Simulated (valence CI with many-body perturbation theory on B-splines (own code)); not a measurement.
# Energy levels of Og⁶⁷⁺

Computed by valence CI with perturbative core correlation (CI+MBPT): five valence electrons over a frozen Dirac-Fock core [Kr] 4d10, radial functions for each j: 7 s, 7 p, 7 d, 7 f, 4 g, 2 h, with the one-electron correlation potential Σ1 (screened to all orders), the two-electron term Σ2, the three-electron term Σ3, Breit, model QED; selected single and double excitations, second order for the rest, scaled by the run's own slope (own B-spline code, finite nucleus).

No measured spectrum was set against this ion. As an estimate, large intervals hold to a few tenths of a per cent, small ones and those within an open d or f shell to about a per cent. Among the levels kept, up to 980 cm⁻¹ of a level comes from second order outside the variational space, and about a tenth of that is noise between levels of different J, which matters for small intervals. Only levels of the ground parity were solved; by the run's estimate the other parity begins above the list, which can be wrong where configurations are misplaced. The start configuration was taken from a lighter ion of the sequence.

Levels 46 to 90 of 191, with energies above the lowest level, (4f5/2^5) J=5/2. "Leading %" is the weight of the configuration and term that name the level; weights of strongly mixed levels are sums over their largest components and can fall short. In the jj column 3d3/2^4 stands for four electrons in 3d with j = 3/2.

```
No.  Configuration  Term     J  E (cm⁻¹)  Leading %      g  Second component               Leading jj
 46            4f5   2H°  11/2   1033400         40  1.054      25 % 4f5 4H°   4f5/2^3 4f7/2^2 (99 %)
 47            4f5   2I°  13/2   1039400         29  1.036      27 % 4f5 2K°   4f5/2^3 4f7/2^2 (98 %)
 48            4f5   2G°   9/2   1040400         31  1.024      23 % 4f5 2H°   4f5/2^3 4f7/2^2 (96 %)
 49            4f5   2F°   7/2   1041200         27  1.100      21 % 4f5 4G°   4f5/2^3 4f7/2^2 (97 %)
 50            4f5   2D°   5/2   1042000         36  1.199      24 % 4f5 4F°   4f5/2^3 4f7/2^2 (99 %)
 51            4f5   4P°   1/2   1079000         45  1.300      39 % 4f5 4D°   4f5/2^3 4f7/2^2 (99 %)
 52            4f5   4F°   3/2   1089300         34  1.017      26 % 4f5 4D°   4f5/2^3 4f7/2^2 (98 %)
 53            4f5   4I°   9/2   1099200         26  0.990      17 % 4f5 2H°   4f5/2^3 4f7/2^2 (97 %)
 54            4f5   6P°   7/2   1104100         29  1.215      22 % 4f5 2G°   4f5/2^3 4f7/2^2 (95 %)
 55            4f5   4I°  13/2   1104100         32  1.079      22 % 4f5 2I°   4f5/2^3 4f7/2^2 (98 %)
 56            4f5   2L°  17/2   1121400         45  1.051      29 % 4f5 4K°   4f5/2^3 4f7/2^2 (98 %)
 57            4f5   2H°  11/2   1131900         34  1.067      26 % 4f5 2I°   4f5/2^3 4f7/2^2 (97 %)
 58            4f5   2H°   9/2   1143400         32  0.990      28 % 4f5 2G°   4f5/2^3 4f7/2^2 (98 %)
 59            4f5   2K°  15/2   1162900         42  1.073      25 % 4f5 4I°   4f5/2^3 4f7/2^2 (96 %)
 60            4f5   2H°  11/2   1174200         37  1.094      23 % 4f5 4G°   4f5/2^3 4f7/2^2 (98 %)
 61            4f5   2I°  13/2   1174700         41  1.032      36 % 4f5 2K°   4f5/2^3 4f7/2^2 (98 %)
 62            4f5   4F°   9/2   1179600         28  1.125      26 % 4f5 4G°   4f5/2^3 4f7/2^2 (98 %)
 63            4f5   2F°   7/2   1180700         41  1.097      24 % 4f5 4F°   4f5/2^3 4f7/2^2 (97 %)
 64            4f5   4D°   5/2   1183400         34  1.128      21 % 4f5 2F°   4f5/2^3 4f7/2^2 (97 %)
 65            4f5   4F°   5/2   1199400         30  0.985      29 % 4f5 2F°   4f5/2^3 4f7/2^2 (95 %)
 66            4f5   2P°   3/2   1213400         37  1.222      23 % 4f5 4D°   4f5/2^3 4f7/2^2 (95 %)
 67            4f5   2P°   1/2   1239700         51  0.635      37 % 4f5 4D°   4f5/2^3 4f7/2^2 (92 %)
 68            4f5   2G°   7/2   1252300         36  1.025      36 % 4f5 2F°   4f5/2^3 4f7/2^2 (94 %)
 69            4f5   2H°   9/2   1274200         44  0.992      30 % 4f5 2G°   4f5/2^3 4f7/2^2 (93 %)
 70            4f5   6H°  11/2   1337900         38  1.082      30 % 4f5 4I°   4f5/2^2 4f7/2^3 (97 %)
 71            4f5   6H°  15/2   1341200         36  1.083      24 % 4f5 4M°   4f5/2^2 4f7/2^3 (98 %)
 72            4f5   2D°   3/2   1345600         49  0.895      19 % 4f5 4F°   4f5/2^3 4f7/2^2 (88 %)
 73            4f5   6H°  13/2   1349700         43  1.076      17 % 4f5 2K°   4f5/2^2 4f7/2^3 (96 %)
 74            4f5   2F°   5/2   1361300         32  0.918      21 % 4f5 4G°   4f5/2^3 4f7/2^2 (54 %)
 75            4f5   6F°   7/2   1365300         31  1.044      21 % 4f5 4H°   4f5/2^2 4f7/2^3 (98 %)
 76            4f5   6F°   9/2   1370400         24  1.156      19 % 4f5 4G°   4f5/2^2 4f7/2^3 (97 %)
 77            4f5   4K°  17/2   1371100         44  1.063      37 % 4f5 4M°   4f5/2^2 4f7/2^3 (99 %)
 78            4f5   2F°   5/2   1371800         28  0.895      24 % 4f5 4F°   4f5/2^2 4f7/2^3 (68 %)
 79            4f5   4M°  19/2   1374700         65  1.039      22 % 4f5 2M°   4f5/2^2 4f7/2^3 (99 %)
 80            4f5   6F°   3/2   1385500         33  1.109      33 % 4f5 4D°   4f5/2^2 4f7/2^3 (96 %)
 81            4f5   4M°  21/2   1392400         50  1.041      46 % 4f5 2O°   4f5/2^2 4f7/2^3 (99 %)
 82            4f5   4K°  15/2   1395100         52  1.043      22 % 4f5 4L°   4f5/2^2 4f7/2^3 (99 %)
 83            4f5   4L°  19/2   1398400         47  1.057      33 % 4f5 2N°  4f5/2^2 4f7/2^3 (100 %)
 84            4f5   4G°   9/2   1400000         27  1.042      26 % 4f5 4I°   4f5/2^2 4f7/2^3 (98 %)
 85            4f5   4P°   1/2   1403200         70  1.762      16 % 4f5 4D°   4f5/2^2 4f7/2^3 (99 %)
 86            4f5   6F°  11/2   1411500         34  1.173      21 % 4f5 2H°   4f5/2^2 4f7/2^3 (94 %)
 87            4f5   2M°  17/2   1416500         40  1.009      37 % 4f5 2L°   4f5/2^2 4f7/2^3 (99 %)
 88            4f5   4H°  13/2   1418100         37  1.055      34 % 4f5 2K°   4f5/2^2 4f7/2^3 (98 %)
 89            4f5   4D°   7/2   1422200         42  1.282      25 % 4f5 4F°   4f5/2^2 4f7/2^3 (96 %)
 90            4f5   2D°   5/2   1423700         20  1.025      20 % 4f5 4G°   4f5/2^2 4f7/2^3 (95 %)
```

Where two levels of one J and parity lie close, their mixing, g and order are uncertain.

The calculation behind this took 4.1 min (wall time) on one thread of Intel Xeon at 2.3 GHz. The host was shared, so the time is rough.
